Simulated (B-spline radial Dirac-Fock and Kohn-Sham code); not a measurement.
## What relativity does to the binding energies of Es¹¹⁺

System: einsteinium as Es¹¹⁺, configuration [Xe] 4f14 5d10 5f6 6s2 6p2.

Both columns are ΔSCF binding energies of the configuration average from a radial finite-basis atomic code: non-relativistic Hartree-Fock with a point nucleus, and Dirac-Fock with a finite nucleus and the Coulomb interaction alone, averaged over the two j levels with weights 2j+1.

| shell | Hartree-Fock (eV) | Dirac-Fock (eV) | shift (eV) | shift (%) |
| --- | --- | --- | --- | --- |
| 1s | 117831.8 | 139551.9 | +21720.07 | +18.43 |
| 2s | 21051.8 | 27134.2 | +6082.36 | +28.89 |
| 2p | 20397.2 | 22509.9 | +2112.77 | +10.36 |
| 3s | 5638.0 | 7222.8 | +1584.78 | +28.11 |
| 3p | 5313.6 | 5925.7 | +612.07 | +11.52 |
| 3d | 4714.0 | 4683.0 | -30.99 | -0.66 |
| 4s | 1653.1 | 2098.8 | +445.71 | +26.96 |
| 4p | 1498.1 | 1664.4 | +166.31 | +11.10 |
| 4d | 1210.4 | 1198.6 | -11.81 | -0.98 |
| 4f | 807.7 | 756.2 | -51.50 | -6.38 |
| 5s | 521.0 | 638.5 | +117.52 | +22.56 |
| 5p | 454.9 | 494.3 | +39.43 | +8.67 |
| 5d | 336.5 | 330.3 | -6.15 | -1.83 |
| 5f | 197.7 | 186.5 | -11.22 | -5.67 |
| 6s | 198.5 | 229.5 | +31.08 | +15.66 |
| 6p | 177.4 | 187.1 | +9.75 | +5.50 |

Relativity binds 1s, 2s, 2p, 3s, 3p, 4s, 4p, 5s, 5p, 6s, 6p more strongly, among those listed most of all 2s in relative terms, and 3d, 4d, 4f, 5d, 5f more weakly, because the contracted s and p shells screen the nucleus better.

Values without a named source are computed, but for edge energies of neutral atoms, which are taken from tables.
